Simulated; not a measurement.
Consider the isomerisation: `C[SiH]([SiH3])C=S` → `SC1[SiH2]C[SiH2]1`.

Program: an electronic-structure code. Geometries: PBE0-D4/def2-TZVP. ΔE: electronic, gas phase. CCSD(T)/CBS is the MP2 limit (def2-TZVPP, def2-QZVPP) plus CCSD(T) − MP2 in def2-TZVPP, frozen cores. Each species was taken in one conformer, which may not be the lowest.

`C[SiH]([SiH3])C=S`:

Z-matrix (Å, degrees):
```
C
Si 1 1.865
H 1 1.092 2 110.4
H 1 1.092 2 110.6 3 120.3
H 1 1.091 2 110.4 3 -119.3
Si 2 2.348 1 112.6 3 179.2
C 2 1.881 1 111.4 3 60.9
H 2 1.493 1 111.8 3 -59.0
H 6 1.488 2 109.7 1 -56.6
H 6 1.488 2 110.4 1 -176.4
H 6 1.489 2 110.6 1 63.3
S 7 1.614 2 123.9 1 16.5
H 7 1.095 2 117.6 1 -165.9
```

`SC1[SiH2]C[SiH2]1`:

```xyz
13

S    -0.639    0.226   -2.556
C    -0.700   -0.171   -0.807
Si   -0.465    1.264    0.422
C     0.562    0.161    1.562
Si    0.747   -1.013    0.091
H    -0.499   -1.020   -3.042
H    -1.642   -0.672   -0.552
H    -1.721    1.827    0.986
H     0.341    2.356   -0.183
H    -0.042   -0.275    2.362
H     1.468    0.583    1.994
H     2.021   -0.802   -0.643
H     0.566   -2.465    0.367
```

```csv
species,CCSD(T)/CBS(def2) energy (Eh)
`C[SiH]([SiH3])C=S`,-1056.82900
`SC1[SiH2]C[SiH2]1`,-1056.84954
```

**Question.** Work out ΔE.

**Answer.** ΔE = (-1056.84954) − (-1056.82900) = -0.02054 Eh = -53.9 kJ/mol.

Largest T1 diagnostic among the species: 0.015.

In def2-TZVPP, CCSD(T) changes the Hartree–Fock value by −3.7 kJ/mol (the triples alone add +3.6 kJ/mol) and MP2 changes it by −20.2 kJ/mol. The D4 term adds −5.8 kJ/mol with B3LYP and −2.4 kJ/mol with PBE0; it sums over pairs of atoms, weighted by their polarisabilities, and B3LYP, whose exchange is more repulsive, gets the larger term. From PBE to PBE0 (25 % exact exchange), in def2-TZVPP and without D4, ΔE moves by −16.9 kJ/mol.

B3LYP here is the variant with VWN-RPA as its local correlation; programs differ in this.

Wall times of runs on species here (13 atoms): PBE0-D4/def2-TZVPP single point (2 runs), 3.9 to 5 s each; MP2/def2-QZVPP single point (2 runs), 30 to 31 s each; PBE0-D4/def2-TZVP relaxation (2 runs), 45 to 46 s each; CCSD(T)/def2-TZVPP single point (2 runs), 2.8 to 3.5 min each; PBE0-D4/def2-TZVP vibrational analysis, 3.8 min. They ran on 4 threads of Arm Neoverse V2 or virtual AMD Turin. The hosts were shared with other jobs. The program was a development build.
